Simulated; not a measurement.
Reactions of CH6ClNSi2 (`[SiH3]C1N[SiH]1Cl`).

Computed with an electronic-structure code on PBE0-D4/def2-TZVP structures; ΔE is electronic, products minus reactants. CCSD(T)/CBS adds triple-zeta CCSD(T) − MP2 to the extrapolated MP2 energy (def2 sets, frozen cores). This one scheme is used for every species. DFT in def2-TZVPP. For Ga, Mg outer-core shells are correlated without core-valence functions, which leaves a few kJ/mol of doubt a bond. Scalar relativity is left out up to krypton. Each species was taken in one conformer, which may not be the lowest.

```csv
reaction,CCSD(T)/CBS(def2) (kJ/mol)
`[SiH3][C@@H]1N[Si@H]1Cl` + `CO[SiH](O)Cl` → `CO[SiH](Cl)O[SiH3]` + `Cl[SiH]1CN1`,?
`[SiH3][C@@H]1N[Si@H]1Cl` + `[NH2][Al]([NH2])[F]` → `[NH2][Al]([F])[NH][SiH3]` + `Cl[SiH]1CN1`,-53
`[SiH3][C@@H]1N[Si@H]1Cl` + `C=C[SiH2]N` → `C=C[SiH2]N[SiH3]` + `Cl[SiH]1CN1`,-53
`[SiH3][C@@H]1N[Si@H]1Cl` + `C[S][Mg][OH]` → `C[S][Mg][O][SiH3]` + `Cl[SiH]1CN1`,-119
`[SiH3][C@@H]1N[Si@H]1Cl` + `[OH][GaH2]` → `[SiH3][O][GaH2]` + `Cl[SiH]1CN1`,-96
`[SiH3][C@@H]1N[Si@H]1Cl` + `CB(C)S` → `CB(S)C[SiH3]` + `Cl[SiH]1CN1`,?
```

Question: Fill in the missing values. (An estimate is asked.)

Answer: Computed: `[SiH3][C@@H]1N[Si@H]1Cl` + `CO[SiH](O)Cl` → `CO[SiH](Cl)O[SiH3]` + `Cl[SiH]1CN1`: -100.0 kJ/mol; `[SiH3][C@@H]1N[Si@H]1Cl` + `CB(C)S` → `CB(S)C[SiH3]` + `Cl[SiH]1CN1`: -5.0 kJ/mol.

Largest T1 diagnostic: 0.015, for `[OH][GaH2]`.

Wall times of runs on species here: PBE0-D4/def2-TZVP vibrational analysis (10 runs), 48 s to 5.3 min each. They ran on 2 to 4 threads of various AMD EPYC, Arm Neoverse and Intel Xeon processors (where recorded), plus one NVIDIA H100 GPU for one of the runs. Some shared hosts and GPUs; development build.
